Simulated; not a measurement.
# Nudged elastic band run: CH8OSSi2

Input file:

```yaml
crystal:
  periodic: [false, false, false]
  atoms:
    - { symbol: O, position_ang: [-2.504827, 1.395937, 0.976327] }
    - { symbol: Si, position_ang: [-1.425345, 0.124978, 0.939876] }
    - { symbol: C, position_ang: [-0.047059, 0.392447, -0.309683] }
    - { symbol: Si, position_ang: [1.157391, -1.028945, -0.543133] }
    - { symbol: S, position_ang: [2.546239, -0.692346, -2.156387] }
    - { symbol: H, position_ang: [-2.195408, 2.225975, 1.348646] }
    - { symbol: H, position_ang: [-0.810773, -0.090576, 2.289893] }
    - { symbol: H, position_ang: [-2.231106, -1.066105, 0.556134] }
    - { symbol: H, position_ang: [0.532706, 1.286268, -0.015855] }
    - { symbol: H, position_ang: [-0.504013, 0.615496, -1.289985] }
    - { symbol: H, position_ang: [1.89615, -1.27829, 0.732539] }
    - { symbol: H, position_ang: [0.441508, -2.272874, -0.950152] }
    - { symbol: H, position_ang: [3.164737, 0.353335, -1.563419] }
basis:
  gaussian: { orbitals: def2-SVP }
hamiltonian:
  xc: pbe0
neb:
  order_check: false
  images: 9
  f_tol: 0.03
  max_iterations: 39
  final_atoms:
    - { symbol: O, position_ang: [-2.23793374, 0.23546637, 0.27838673] }
    - { symbol: Si, position_ang: [-0.88963952, 1.21033877, 1.47716744] }
    - { symbol: C, position_ang: [0.43829216, 1.05810742, 0.06013875] }
    - { symbol: Si, position_ang: [0.84266693, -0.71273434, -0.32583035] }
    - { symbol: S, position_ang: [1.82069599, -1.10841088, -2.21870946] }
    - { symbol: H, position_ang: [-3.0696654, 0.02014879, 0.72519712] }
    - { symbol: H, position_ang: [-1.8623323, -0.59662515, -0.07465651] }
    - { symbol: H, position_ang: [-0.5404968, -0.14259817, 2.14264369] }
    - { symbol: H, position_ang: [1.34846989, 1.56917943, 0.4244222] }
    - { symbol: H, position_ang: [0.10536516, 1.61897235, -0.82941966] }
    - { symbol: H, position_ang: [1.59792346, -1.3380674, 0.80018386] }
    - { symbol: H, position_ang: [-0.43250742, -1.50806634, -0.50133269] }
    - { symbol: H, position_ang: [2.89936157, -0.34041084, -1.94339012] }
  initial_path:
    images:
      - { positions_ang: [[-2.504827, 1.395937, 0.976327], [-1.425345, 0.124978, 0.939876], [-0.047059, 0.392447, -0.309683], [1.157391, -1.028945, -0.543133], [2.546239, -0.692346, -2.156387], [-2.195408, 2.225975, 1.348646], [-0.810773, -0.090576, 2.289893], [-2.231106, -1.066105, 0.556134], [0.532706, 1.286268, -0.015855], [-0.504013, 0.615496, -1.289985], [1.89615, -1.27829, 0.732539], [0.441508, -2.272874, -0.950152], [3.164737, 0.353335, -1.563419]] }
      - { positions_ang: [[-2.44631615, 1.36425283, 1.01757945], [-1.37418554, 0.11081409, 0.93952177], [-0.04341629, 0.39913176, -0.33781598], [1.16272549, -1.0293872, -0.54718301], [2.54321281, -0.69357815, -2.15439335], [-2.14628717, 2.19457901, 1.41302806], [-1.02474336, -0.01403005, 2.22453486], [-2.16230043, -1.08677944, 0.57924842], [0.54221151, 1.29974102, -0.05044213], [-0.51014499, 0.60987372, -1.30237865], [1.89344434, -1.2698325, 0.7287461], [0.43041873, -2.27307858, -0.93419876], [3.15558104, 0.3535935, -1.56144577]] }
      - { positions_ang: [[-2.38780531, 1.33256866, 1.0588319], [-1.32302607, 0.09665017, 0.93916754], [-0.03977357, 0.40581653, -0.36594897], [1.16805998, -1.02982941, -0.55123302], [2.54018663, -0.6948103, -2.15239971], [-2.09716633, 2.16318301, 1.47741012], [-1.23871371, 0.06251589, 2.15917671], [-2.09349486, -1.10745389, 0.60236284], [0.55171702, 1.31321404, -0.08502926], [-0.51627698, 0.60425145, -1.31477231], [1.89073869, -1.26137501, 0.7249532], [0.41932945, -2.27328316, -0.91824551], [3.14642508, 0.353852, -1.55947254]] }
      - { positions_ang: [[-2.32929446, 1.3008845, 1.10008435], [-1.27186661, 0.08248626, 0.93881332], [-0.03613086, 0.41250129, -0.39408195], [1.17339447, -1.03027161, -0.55528303], [2.53716044, -0.69604245, -2.15040606], [-2.0480455, 2.13178702, 1.54179217], [-1.45268407, 0.13906184, 2.09381857], [-2.02468929, -1.12812833, 0.62547726], [0.56122253, 1.32668706, -0.11961639], [-0.52240898, 0.59862917, -1.32716596], [1.88803303, -1.25291751, 0.72116031], [0.40824018, -2.27348774, -0.90229227], [3.13726912, 0.35411051, -1.55749931]] }
      - { positions_ang: [[-2.27078361, 1.26920033, 1.1413368], [-1.22070715, 0.06832235, 0.93845909], [-0.03248814, 0.41918606, -0.42221493], [1.17872896, -1.03071382, -0.55933304], [2.53413426, -0.69727459, -2.14841241], [-1.99892467, 2.10039102, 1.60617423], [-1.66665442, 0.21560778, 2.02846042], [-1.95588372, -1.14880278, 0.64859167], [0.57072804, 1.34016008, -0.15420352], [-0.52854097, 0.59300689, -1.33955961], [1.88532737, -1.24446002, 0.71736741], [0.3971509, -2.27369233, -0.88633902], [3.12811315, 0.35436901, -1.55552608]] }
      - { positions_ang: [[-2.21227276, 1.23751616, 1.18258924], [-1.16954769, 0.05415844, 0.93810486], [-0.02884543, 0.42587082, -0.45034792], [1.18406344, -1.03115602, -0.56338305], [2.53110807, -0.69850674, -2.14641877], [-1.94980383, 2.06899503, 1.67055629], [-1.88062478, 0.29215373, 1.96310228], [-1.88707816, -1.16947722, 0.67170609], [0.58023355, 1.35363311, -0.18879065], [-0.53467296, 0.58738462, -1.35195327], [1.88262171, -1.23600252, 0.71357451], [0.38606163, -2.27389691, -0.87038578], [3.11895719, 0.35462751, -1.55355285]] }
      - { positions_ang: [[-2.21740496, 1.0371062, 1.00174874], [-1.11356605, 0.2853945, 1.04591738], [0.06458209, 0.55231814, -0.34825058], [1.11578414, -0.96747169, -0.51587251], [2.38902565, -0.78048757, -2.1608769], [-2.17377615, 1.65922578, 1.48148445], [-1.87696628, 0.11439795, 1.55555052], [-1.61776188, -0.96410141, 0.96589361], [0.73388082, 1.39674237, -0.06614808], [-0.40666533, 0.79370217, -1.24744654], [1.82568206, -1.2564155, 0.73089638], [0.22234782, -2.12073079, -0.79657516], [3.07503807, 0.21561984, -1.6315203]] }
      - { positions_ang: [[-2.22253715, 0.83669624, 0.82090824], [-1.05758442, 0.51663057, 1.15372989], [0.15800961, 0.67876546, -0.24615325], [1.04750484, -0.90378735, -0.46836197], [2.24694324, -0.8624684, -2.17533504], [-2.39774846, 1.24945653, 1.29241262], [-1.87330778, -0.06335782, 1.14799876], [-1.34844561, -0.7587256, 1.26008113], [0.88752809, 1.43985163, 0.05649449], [-0.27865771, 1.00001971, -1.14293982], [1.76874241, -1.27682847, 0.74821825], [0.05863401, -1.96756468, -0.72276454], [3.03111894, 0.07661217, -1.70948776]] }
      - { positions_ang: [[-2.22766935, 0.63628628, 0.64006773], [-1.00160279, 0.74786663, 1.26154241], [0.25143713, 0.80521278, -0.14405592], [0.97922554, -0.84010301, -0.42085143], [2.10486082, -0.94444923, -2.18979318], [-2.62172077, 0.83968729, 1.10334079], [-1.86964929, -0.2411136, 0.740447], [-1.07912934, -0.55334979, 1.55426865], [1.04117535, 1.4829609, 0.17913706], [-0.15065009, 1.20633726, -1.0384331], [1.71180276, -1.29724145, 0.76554012], [-0.1050798, -1.81439857, -0.64895392], [2.98719982, -0.0623955, -1.78745521]] }
      - { positions_ang: [[-2.23280154, 0.43587633, 0.45922723], [-0.94562115, 0.9791027, 1.36935492], [0.34486464, 0.9316601, -0.04195858], [0.91094623, -0.77641867, -0.37334089], [1.96277841, -1.02643005, -2.20425132], [-2.84569308, 0.42991804, 0.91426895], [-1.86599079, -0.41886938, 0.33289525], [-0.80981307, -0.34797398, 1.84845617], [1.19482262, 1.52607016, 0.30177963], [-0.02264246, 1.41265481, -0.93392638], [1.65486311, -1.31765443, 0.78286199], [-0.26879361, -1.66123245, -0.57514331], [2.9432807, -0.20140317, -1.86542267]] }
      - { positions_ang: [[-2.23793374, 0.23546637, 0.27838673], [-0.88963952, 1.21033877, 1.47716744], [0.43829216, 1.05810742, 0.06013875], [0.84266693, -0.71273434, -0.32583035], [1.82069599, -1.10841088, -2.21870946], [-3.0696654, 0.02014879, 0.72519712], [-1.8623323, -0.59662515, -0.07465651], [-0.5404968, -0.14259817, 2.14264369], [1.34846989, 1.56917943, 0.4244222], [0.10536516, 1.61897235, -0.82941966], [1.59792346, -1.3380674, 0.80018386], [-0.43250742, -1.50806634, -0.50133269], [2.89936157, -0.34041084, -1.94339012]] }
```

Run as:

```bash
$ dft run input.yaml --threads 2 --pin off --max-ram 3072MiB --backend cpu --events-out ev --progress --plain --runs-dir out
```

Output, in part (warnings, iteration lines):

```
NEB end point (image 0): max|allowed force component| = 1.019e-2 eV/Å (the criterion of neb.relax_end_points is 1.000e-2)
WARN: NEB end point (image 10): max|allowed force component| = 1.063e-1 eV/Å (the criterion of neb.relax_end_points is 1.000e-2). That is over neb.f_tol: it is no minimum, so the barrier can be far off. Relax it first
NEB iter   1: max|band force component| = 6.639e1 eV/Å  barrier→ = 25.7242 eV  barrier← = 23.4626 eV  Δτ_max = 0.2000 Å  (286 SCF iters)
NEB iter   2: max|band force component| = 2.823e1 eV/Å  barrier→ = 10.4717 eV  barrier← = 8.2101 eV  Δτ_max = 0.2000 Å  (259 SCF iters)
NEB iter   3: max|band force component| = 1.304e1 eV/Å  barrier→ = 6.3606 eV  barrier← = 4.0990 eV  Δτ_max = 0.2000 Å  (257 SCF iters)
NEB iter   4: max|band force component| = 5.224e0 eV/Å  barrier→ = 5.0313 eV  barrier← = 2.7697 eV  Δτ_max = 0.2000 Å  (257 SCF iters)
NEB iter   5: max|band force component| = 3.511e0 eV/Å  barrier→ = 4.5253 eV  barrier← = 2.2637 eV  Δτ_max = 0.2000 Å  (252 SCF iters)
NEB iter   6: max|band force component| = 2.764e0 eV/Å  barrier→ = 4.6585 eV  barrier← = 2.3969 eV  Δτ_max = 0.2000 Å  (247 SCF iters)
NEB iter   7: max|band force component| = 1.978e0 eV/Å  barrier→ = 5.2031 eV  barrier← = 2.9415 eV  Δτ_max = 0.1996 Å  (250 SCF iters)
NEB iter   8: max|band force component| = 1.981e0 eV/Å  barrier→ = 4.5670 eV  barrier← = 2.3054 eV  Δτ_max = 0.1982 Å  (256 SCF iters)
NEB iter   9: max|band force component| = 2.015e0 eV/Å  barrier→ = 3.6387 eV  barrier← = 1.3771 eV  Δτ_max = 0.2000 Å  (246 SCF iters)
NEB iter  10: max|band force component| = 2.021e0 eV/Å  barrier→ = 3.8358 eV  barrier← = 1.5742 eV  Δτ_max = 0.1019 Å  (245 SCF iters)
NEB iter  11: max|band force component| = 1.275e0 eV/Å  barrier→ = 3.7649 eV  barrier← = 1.5033 eV  Δτ_max = 0.1007 Å  (242 SCF iters)
NEB iter  12: max|band force component| = 1.182e0 eV/Å  barrier→ = 3.5896 eV  barrier← = 1.3280 eV  Δτ_max = 0.1990 Å  (241 SCF iters)
NEB iter  13: max|band force component| = 1.567e0 eV/Å  barrier→ = 3.1844 eV  barrier← = 0.9228 eV  Δτ_max = 0.2000 Å  (252 SCF iters)
NEB iter  14: max|band force component| = 2.332e0 eV/Å  barrier→ = 2.9027 eV  barrier← = 0.6411 eV  Δτ_max = 0.1001 Å  (246 SCF iters)
NEB iter  15: max|band force component| = 2.772e0 eV/Å  barrier→ = 2.9262 eV  barrier← = 0.6646 eV  Δτ_max = 0.1016 Å  (233 SCF iters)
NEB iter  16: max|band force component| = 2.091e0 eV/Å  barrier→ = 3.1860 eV  barrier← = 0.9244 eV  Δτ_max = 0.2000 Å  (237 SCF iters)
NEB iter  17: max|band force component| = 1.398e0 eV/Å  barrier→ = 3.4315 eV  barrier← = 1.1699 eV  Δτ_max = 0.2000 Å  (250 SCF iters)
NEB iter  18: max|band force component| = 1.775e0 eV/Å  barrier→ = 3.2732 eV  barrier← = 1.0116 eV  Δτ_max = 0.1013 Å  (249 SCF iters)
NEB iter  19: max|band force component| = 1.406e0 eV/Å  barrier→ = 3.0177 eV  barrier← = 0.7561 eV  Δτ_max = 0.1006 Å  (242 SCF iters)
NEB iter  20: max|band force component| = 2.438e0 eV/Å  barrier→ = 2.9036 eV  barrier← = 0.6420 eV  Δτ_max = 0.0501 Å  (244 SCF iters)
NEB iter  21: max|band force component| = 1.467e0 eV/Å  barrier→ = 2.7675 eV  barrier← = 0.5059 eV  Δτ_max = 0.1015 Å  (228 SCF iters)
NEB iter  22: max|band force component| = 1.173e0 eV/Å  barrier→ = 2.6496 eV  barrier← = 0.3880 eV  Δτ_max = 0.2000 Å  (248 SCF iters)
NEB iter  23: max|band force component| = 1.201e0 eV/Å  barrier→ = 2.6820 eV  barrier← = 0.4204 eV  Δτ_max = 0.0990 Å  (242 SCF iters)
NEB iter  24: max|band force component| = 9.270e-1 eV/Å  barrier→ = 2.6390 eV  barrier← = 0.3774 eV  Δτ_max = 0.2000 Å  (238 SCF iters)
NEB iter  25: max|band force component| = 8.222e-1 eV/Å  barrier→ = 2.8857 eV  barrier← = 0.6241 eV  Δτ_max = 0.2000 Å  (247 SCF iters)
NEB iter  26: max|band force component| = 1.420e0 eV/Å  barrier→ = 3.1959 eV  barrier← = 0.9343 eV  Δτ_max = 0.1002 Å  (250 SCF iters)
NEB iter  27: max|band force component| = 1.027e0 eV/Å  barrier→ = 2.9434 eV  barrier← = 0.6818 eV  Δτ_max = 0.1995 Å  (238 SCF iters)
NEB iter  28: max|band force component| = 1.586e0 eV/Å  barrier→ = 2.7474 eV  barrier← = 0.4858 eV  Δτ_max = 0.2000 Å  (246 SCF iters)
NEB iter  29: max|band force component| = 7.016e0 eV/Å  barrier→ = 2.9782 eV  barrier← = 0.7165 eV  Δτ_max = 0.0999 Å  (256 SCF iters)
NEB iter  30: max|band force component| = 3.401e0 eV/Å  barrier→ = 2.5566 eV  barrier← = 0.2950 eV  Δτ_max = 0.2000 Å  (232 SCF iters)
NEB iter  31: max|band force component| = 1.320e0 eV/Å  barrier→ = 2.4945 eV  barrier← = 0.2329 eV  Δτ_max = 0.2000 Å  (240 SCF iters)
NEB iter  32: max|band force component| = 5.630e-1 eV/Å  barrier→ = 2.5281 eV  barrier← = 0.2665 eV  Δτ_max = 0.2000 Å  (243 SCF iters)
NEB iter  33: max|band force component| = 5.083e-1 eV/Å  barrier→ = 2.4087 eV  barrier← = 0.1471 eV  Δτ_max = 0.2000 Å  (247 SCF iters)
NEB iter  34: max|band force component| = 2.641e0 eV/Å  barrier→ = 3.0695 eV  barrier← = 0.8078 eV  CI = image 2  Δτ_max = 0.1970 Å  (251 SCF iters)
NEB iter  35: max|band force component| = 2.177e0 eV/Å  barrier→ = 3.2240 eV  barrier← = 0.9624 eV  CI = image 2  Δτ_max = 0.1963 Å  (238 SCF iters)
NEB iter  36: max|band force component| = 1.411e0 eV/Å  barrier→ = 3.1970 eV  barrier← = 0.9354 eV  CI = image 2  Δτ_max = 0.1956 Å  (236 SCF iters)
NEB iter  37: max|band force component| = 6.236e-1 eV/Å  barrier→ = 3.0624 eV  barrier← = 0.8008 eV  CI = image 2  Δτ_max = 0.1637 Å  (241 SCF iters)
NEB iter  38: max|band force component| = 4.269e-1 eV/Å  barrier→ = 2.9828 eV  barrier← = 0.7212 eV  CI = image 2  Δτ_max = 0.1064 Å  (241 SCF iters)
NEB iter  39: max|band force component| = 3.005e-1 eV/Å  barrier→ = 2.9635 eV  barrier← = 0.7019 eV  CI = image 2  Δτ_max = 0.1463 Å  (239 SCF iters)
Error: NEB band did not converge after 39 iterations: max|band force component| = 3.01e-1 eV/Å (threshold 3.0e-2); raise `neb.max_iterations` in a new run, which can start from the last band evaluated (`neb.initial_path`, with `crystal.atoms` and `neb.final_atoms` set to its first and last images), …
```

The run ended unconverged. The band didn't meet its force threshold, so its energies are provisional: the largest band force was still 0.30 eV/Å, and over the last iterations the top moved between 2.96 and 3.06 eV. Neighbouring images lie up to 1.7 Å apart, so the band is torn or far too coarse. The end points aren't both relaxed to the band's threshold either. Inner images lie below an end point, which means an intermediate or an end that isn't the lowest structure nearby. The orbitals stay closed-shell, which can raise the energy where a bond breaks towards radicals; this wasn't checked here.

Final band (atoms are numbered from 1 in the order of the input):

| image | path coordinate (Å) | energy (kcal/mol) | Si2–H7 (Å) | O1–H7 (Å) |
| --- | --- | --- | --- | --- |
| 0 | 0.00 | 0.0 | 1.50 | 2.61 |
| 1 | 1.09 | 3.8 | 1.48 | 2.66 |
| 2 | 2.18 | 68.3 | 1.51 | 2.71 |
| 3 | 3.84 | 47.1 | 2.73 | 3.33 |
| 4 | 5.51 | 46.6 | 3.72 | 3.24 |
| 5 | 7.18 | 46.8 | 3.13 | 2.59 |
| 6 | 8.85 | 51.9 | 2.38 | 2.26 |
| 7 | 10.52 | 55.6 | 2.61 | 0.97 |
| 8 | 12.18 | 55.2 | 2.63 | 0.97 |
| 9 | 13.84 | 54.3 | 2.64 | 0.97 |
| 10 | 15.50 | 52.2 | 2.57 | 0.98 |

Run time: 17 min on 2 threads of Arm Neoverse V2 (shared host), peak memory 0.32 GiB.
